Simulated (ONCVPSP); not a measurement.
## Logarithmic derivatives: Np (Z = 93), ONCV

Np (Z = 93), optimised norm-conserving Vanderbilt (ONCV), made with ONCVPSP 4.0.1 (PW91, scalar-relativistic). Core [Xe] 4f14, reference 5d10 5f3 6s2 6p6 6d2 7s2. Waves: 6s+7s: rc 2.40 bohr, ncon 3, nbas 6, qcut 5 1/bohr, 2 projectors; 6p: rc 2.65 bohr, ncon 4, nbas 8, qcut 4.1 1/bohr, 2 projectors, debl 1.9 Ha; 5d+6d: rc 1.30 bohr, ncon 4, nbas 9, qcut 12 1/bohr, 2 projectors; 5f: rc 1.95 bohr, ncon 4, nbas 8, qcut 10.3 1/bohr, 2 projectors, debl 3.2 Ha. Local part: polynomial inside 1.00 bohr (lpopt 3, dvloc0 0 Ha). Core correction: Teter function, fcfact 5.5, rcfact 1.35.

The phase is arctan(r·R′/R) of the radial function R(r), unwrapped; energies in Ha, scanned from -6 to 5 Ha. A pole is an energy at which the radial function vanishes at the test radius. The pseudo phase is shifted by a multiple of π to meet the all-electron one at the reference energy, and phase errors are pseudo minus all-electron; the curves can meet again beyond the range given. Levels narrower than the energy grid can be missing from the lists of poles. Where the grid stepped over a known ghost or core level, its pole and its step of π were put in at the level’s energy.

Q: For each channel, where are the poles, and over which energies does the pseudopotential scatter like the atom?

A:

```tsv
channel	radius (bohr)	reference energy (Ha)	poles, all-electron	poles, pseudo	unbroken range about the reference energy with phases within 0.05 rad	phase error 1 Ha above the reference energy (rad)
s	2.43	-0.17	-1.79, 2.88	-1.79, 2.70	below 3.4	-0.003
p	2.69	-0.96	-0.75, 3.00	-1.88, -0.75, 2.96	-1.8 to 4.2	-0.000
d	1.32	-0.11	-3.07	-3.07	the whole range	+0.000
f	1.97	-0.28	0.10	0.09	below 1.2	-0.021
```

Note: ghosts flagged at negative energy: s at -201.7 eV, p at -51.1 eV; GHOST(+) flagged for f at 80.5 eV. A true bound ghost makes a file unfit for plane-wave use.

Phases in the d channel:

| E (Ha) | all-electron | pseudo |
| --- | --- | --- |
| -5.96 | 0.904 | 0.904 |
| -5.68 | 0.756 | 0.756 |
| -5.40 | 0.511 | 0.511 |
| -5.12 | 0.097 | 0.097 |
| -4.84 | -0.448 | -0.449 |
| -4.56 | -0.892 | -0.892 |
| -4.28 | -1.162 | -1.162 |
| -4.00 | -1.323 | -1.323 |
| -3.72 | -1.427 | -1.427 |
| -3.44 | -1.501 | -1.501 |
| -3.16 | -1.556 | -1.556 |
| -2.88 | -1.600 | -1.600 |
| -2.60 | -1.637 | -1.637 |
| -2.32 | -1.669 | -1.669 |
| -2.04 | -1.698 | -1.698 |
| -1.76 | -1.725 | -1.725 |
| -1.48 | -1.752 | -1.752 |
| -1.20 | -1.778 | -1.778 |
| -0.92 | -1.805 | -1.805 |
| -0.64 | -1.833 | -1.833 |
| -0.36 | -1.863 | -1.863 |
| -0.08 | -1.897 | -1.897 |
| 0.20 | -1.935 | -1.935 |
| 0.48 | -1.978 | -1.978 |
| 0.76 | -2.028 | -2.028 |
| 1.04 | -2.089 | -2.089 |
| 1.32 | -2.163 | -2.163 |
| 1.60 | -2.257 | -2.257 |
| 1.88 | -2.376 | -2.376 |
| 2.16 | -2.530 | -2.531 |
| 2.44 | -2.727 | -2.728 |
| 2.72 | -2.966 | -2.967 |
| 3.00 | -3.232 | -3.233 |
| 3.28 | -3.490 | -3.492 |
| 3.56 | -3.713 | -3.715 |
| 3.84 | -3.891 | -3.893 |
| 4.12 | -4.029 | -4.032 |
| 4.40 | -4.136 | -4.138 |
| 4.68 | -4.220 | -4.222 |
| 4.96 | -4.286 | -4.288 |

The phases are scanned on a grid, which can step over a narrow ghost, so a range of agreement may be shorter than given.

The ONCVPSP run behind this took 9.4 s on one thread (processor not recorded).
